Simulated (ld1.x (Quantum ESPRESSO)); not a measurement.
# Pseudopotential generation for Sb: ultrasoft, PBE, fully relativistic.

* Element: antimony (Sb)
* Generator: ld1.x (Quantum ESPRESSO) 7.5
* Type: ultrasoft
* Functional: PBE
* Relativity: fully relativistic
* Frozen core: [Kr] 4d10
* Valence charge: 5
* Reference configuration: 5s1.75 5p3.25
* Partial waves: 5s (bound): rcut 1.85, rcutus 2.10 bohr; 5s channel at -0.35 Ry: rcut 1.85, rcutus 2.10 bohr; 5p (bound): rcut 1.90, rcutus 2.35 bohr; 5p channel at 0.85 Ry: rcut 1.90, rcutus 2.35 bohr
* Local potential: all-electron potential smoothed inside 2.25 bohr (lloc = -1)
* Core correction: a·sin(br)/r model core inside 1.90 bohr
* Augmentation charge: PSQ, inside the norm-conserving radii

Open shells are filled in proportion to 2j + 1 (rel_dist='average').

All-electron outer shells of the reference configuration (PBE, scalar-relativistic, ld1.x):

| shell | level (eV) | outermost node (bohr) | outermost maximum (bohr) |
| --- | --- | --- | --- |
| 4p | -102.16 | 0.39 | 0.76 |
| 4d | -33.86 | 0.38 | 0.84 |
| 5s | -13.04 | 0.95 | 1.90 |
| 5p | -4.98 | 1.04 | 2.32 |

Question: Does the generator finish with these settings?

Answer: Yes, a potential is produced and its reference levels are reproduced.

Question: Estimate the cutoffs (Ry, on a coarse ladder) from which the occupation-weighted sum of valence levels, in a spherical-Bessel basis at the reference potential, stays within 10 and 1 mRy of its value at 400 Ry.

Answer: 6 Ry and 12 Ry.

Question: Does the potential have ghost states?

Answer: No extra level below or beside the all-electron valence levels (s, p1/2, p3/2, d, f tested).

Question: Is the overlap operator S = 1 + Σ q|β⟩⟨β| positive definite (Bessel basis up to 400 Ry)?

Answer: Yes: its lowest eigenvalue is 0.36 (s channel).

Question: Tests: 5s2 5p3; 5s2 5p2; 5s2 5p1; 5s0 5p5; 5s1 5p4; 5s1 5p0; 5s2 5p3.3. Which has the largest error in its energy relative to the reference configuration, and how large is it?

Answer: 5s1 5p0, with -565 meV (all-electron minus pseudo) on +91.05 eV.

Timing: the run behind this took 1.4 s of wall time on one thread (processor not recorded).
